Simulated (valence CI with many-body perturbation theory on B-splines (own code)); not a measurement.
Forbidden lines of Md50+

Calculated by configuration interaction combined with many-body perturbation theory (CI+MBPT): five valence electrons over a frozen Dirac-Fock core [Kr] 4d10, radial functions for each j: 7 s, 7 p, 7 d, 7 f, 4 g, 2 h, with the one-electron correlation potential Σ1, the two-electron term Σ2, the three-electron term Σ3, Breit, model QED; selected CI, second order for the rest (own B-spline code, finite nucleus).

The last digits are not significant, and no measured levels were compared; by estimate large intervals hold to a few tenths of a per cent, small ones and those within an open d or f shell to about a per cent. Among the levels kept, up to 520 cm⁻¹ of a level comes from second order outside the variational space, and about a tenth of that is noise between levels of different J, which matters for small intervals. Only levels of the ground parity were solved; by the run's estimate the other parity begins above the list, which can be wrong where configurations are misplaced.

Lines 1 to 50 of 120 in falling wavelength, among levels below 491940 cm⁻¹, chosen from the decays that carry over 1 % of a level's rate. Wavelengths and rates use the calculated energies. Weak lines are less certain than strong ones. Lines between different terms over intervals too small for the method are left out, as are lines whose strength nearly cancels. Where a level lies close to another of its J and parity, the split of strength between their lines is uncertain. Branching is blank where the lifetime is uncertain.

Levels are named by their leading jj configuration (3d3/2^4 stands for four electrons in 3d with j = 3/2), which in mixed levels can hold well under half, so a name can repeat and another be missing. Letters in brackets count levels of one name in rising energy.

```csv
λ vac (Å),Upper,Lower,Type,A (s⁻¹),Branch %
64340,(4f5/2^3 4f7/2^2) J=21/2,(4f5/2^3 4f7/2^2) J=19/2,M1,3.21e-02,100.0
17530,(4f5/2^4 4f7/2) J=13/2,(4f5/2^4 4f7/2) J=11/2 [a],M1,2.61e+00,1.9
10200,(4f5/2^3 4f7/2^2) J=17/2 [b],(4f5/2^3 4f7/2^2) J=15/2 [b],M1,8.34e+00,6.8
7665,(4f5/2^4 4f7/2) J=11/2 [a],(4f5/2^4 4f7/2) J=9/2 [a],M1,4.01e+01,100.0
6083,(4f5/2^4 4f7/2) J=1/2,(4f5/2^4 4f7/2) J=3/2 [a],M1,2.15e+02,94.5
4697,(4f5/2^4 4f7/2) J=3/2 [b],(4f5/2^4 4f7/2) J=5/2 [b],M1,9.83e+01,2.2
4295,(4f5/2^4 4f7/2) J=9/2 [b],(4f5/2^4 4f7/2) J=7/2 [b],M1,2.33e+02,5.7
4086,(4f5/2^4 4f7/2) J=13/2,(4f5/2^4 4f7/2) J=15/2,M1,1.36e+02,98.1
3557,(4f5/2^4 4f7/2) J=11/2 [b],(4f5/2^4 4f7/2) J=9/2 [b],M1,2.47e+02,11.7
3369,(4f5/2^3 4f7/2^2) J=19/2,(4f5/2^3 4f7/2^2) J=17/2 [a],M1,3.67e+02,99.2
2718,(4f5/2^3 4f7/2^2) J=17/2 [b],(4f5/2^3 4f7/2^2) J=17/2 [a],M1,1.34e+01,10.9
2428,(4f5/2^4 4f7/2) J=5/2 [b],(4f5/2^4 4f7/2) J=7/2 [b],M1,7.06e+02,2.7
2425,(4f5/2^4 4f7/2) J=9/2 [b],(4f5/2^4 4f7/2) J=11/2 [a],M1,2.73e+02,6.7
2370,(4f5/2^3 4f7/2^2) J=7/2 [b],(4f5/2^3 4f7/2^2) J=5/2 [a],M1,1.40e+03,1.4
1982,(4f5/2^4 4f7/2) J=9/2 [a],(4f5/2^4 4f7/2) J=7/2 [a],M1,3.22e+03,99.8
1866,(4f5/2^3 4f7/2^2) J=17/2 [b],(4f5/2^3 4f7/2^2) J=15/2 [a],M1,1.24e+01,10.2
1842,(4f5/2^4 4f7/2) J=9/2 [b],(4f5/2^4 4f7/2) J=9/2 [a],M1,3.54e+02,8.7
1783,(4f5/2^3 4f7/2^2) J=13/2 [c],(4f5/2^3 4f7/2^2) J=11/2 [a],M1,1.45e+03,2.7
1578,(4f5/2^3 4f7/2^2) J=9/2 [c],(4f5/2^3 4f7/2^2) J=9/2 [a],M1,1.59e+03,2.0
1571,(4f5/2^4 4f7/2) J=11/2 [b],(4f5/2^4 4f7/2) J=13/2,M1,9.89e+02,46.7
1462,(4f5/2^3 4f7/2^2) J=5/2 [c],(4f5/2^3 4f7/2^2) J=3/2 [a],M1,3.61e+03,5.4
1450,(4f5/2^4 4f7/2) J=7/2 [b],(4f5/2^4 4f7/2) J=5/2 [a],M1,6.34e+03,44.2
1442,(4f5/2^4 4f7/2) J=11/2 [b],(4f5/2^4 4f7/2) J=11/2 [a],M1,3.85e+02,18.2
1228,(4f5/2^4 4f7/2) J=7/2 [b],(4f5/2^4 4f7/2) J=7/2 [a],M1,3.52e+03,24.6
1214,(4f5/2^4 4f7/2) J=11/2 [b],(4f5/2^4 4f7/2) J=9/2 [a],M1,4.95e+02,23.4
1187,(4f5/2^3 4f7/2^2) J=13/2 [a],(4f5/2^4 4f7/2) J=11/2 [b],M1,1.43e+03,1.2
1187,(4f5/2^3 4f7/2^2) J=15/2 [c],(4f5/2^3 4f7/2^2) J=15/2 [a],M1,2.05e+03,6.4
1169,(4f5/2^3 4f7/2^2) J=9/2 [d],(4f5/2^3 4f7/2^2) J=9/2 [a],M1,2.34e+03,1.8
974.8,(4f5/2^4 4f7/2) J=5/2 [b],(4f5/2^4 4f7/2) J=3/2 [a],M1,4.89e+03,18.6
954.8,(4f5/2^4 4f7/2) J=9/2 [b],(4f5/2^4 4f7/2) J=7/2 [a],M1,3.21e+03,78.8
946.6,(4f5/2^3 4f7/2^2) J=11/2 [a],(4f5/2^4 4f7/2) J=9/2 [b],M1,3.38e+03,2.3
935.0,(4f5/2^4 4f7/2) J=7/2 [c],(4f5/2^4 4f7/2) J=5/2 [b],M1,3.90e+03,12.3
930.8,(4f5/2^4 4f7/2) J=3/2 [b],(4f5/2^4 4f7/2) J=1/2,M1,5.67e+02,12.5
907.7,(4f5/2^4 4f7/2) J=5/2 [b],(4f5/2^4 4f7/2) J=5/2 [a],M1,3.17e+03,12.1
902.0,(4f5/2^3 4f7/2^2) J=3/2 [b],(4f5/2^4 4f7/2) J=3/2 [b],M1,9.80e+03,10.1
897.9,(4f5/2^3 4f7/2^2) J=9/2 [b],(4f5/2^4 4f7/2) J=11/2 [b],M1,5.09e+03,4.4
870.9,(4f5/2^3 4f7/2^2) J=5/2 [b],(4f5/2^4 4f7/2) J=5/2 [b],M1,6.93e+03,3.6
815.4,(4f5/2^4 4f7/2) J=5/2 [b],(4f5/2^4 4f7/2) J=7/2 [a],M1,2.81e+03,10.7
807.3,(4f5/2^4 4f7/2) J=3/2 [b],(4f5/2^4 4f7/2) J=3/2 [a],M1,7.18e+02,15.8
801.0,(4f5/2^4 4f7/2) J=7/2 [c],(4f5/2^4 4f7/2) J=9/2 [b],M1,3.95e+03,12.5
785.4,(4f5/2^3 4f7/2^2) J=11/2 [b],(4f5/2^4 4f7/2) J=11/2 [b],M1,1.38e+03,
761.5,(4f5/2^3 4f7/2^2) J=7/2 [a],(4f5/2^4 4f7/2) J=7/2 [b],M1,2.24e+04,9.5
760.7,(4f5/2^4 4f7/2) J=3/2 [b],(4f5/2^4 4f7/2) J=5/2 [a],M1,5.50e+02,12.1
756.7,(4f5/2^3 4f7/2^2) J=3/2 [b],(4f5/2^4 4f7/2) J=5/2 [b],M1,1.77e+04,18.2
728.1,(4f5/2^3 4f7/2^2) J=15/2 [a],(4f5/2^4 4f7/2) J=13/2,M1,1.52e+04,11.2
716.9,(4f5/2^3 4f7/2^2) J=9/2 [b],(4f5/2^4 4f7/2) J=9/2 [b],M1,4.40e+04,37.7
716.1,(4f5/2^3 4f7/2^2) J=9/2 [a],(4f5/2^4 4f7/2) J=9/2 [a],M1,2.51e+04,8.6
701.6,(4f5/2^3 4f7/2^2) J=11/2 [c],(4f5/2^4 4f7/2) J=11/2 [b],M1,7.26e+04,
700.5,(4f5/2^3 4f7/2^2) J=9/2 [d],(4f5/2^4 4f7/2) J=11/2 [b],M1,7.69e+03,6.0
680.8,(4f5/2^3 4f7/2^2) J=11/2 [a],(4f5/2^4 4f7/2) J=11/2 [a],M1,5.23e+04,35.6
```

Timing: the calculation behind this took 7.5 min (wall time) on one thread of AMD EPYC 9R14 (Zen 4). The host was shared, so the time is rough.
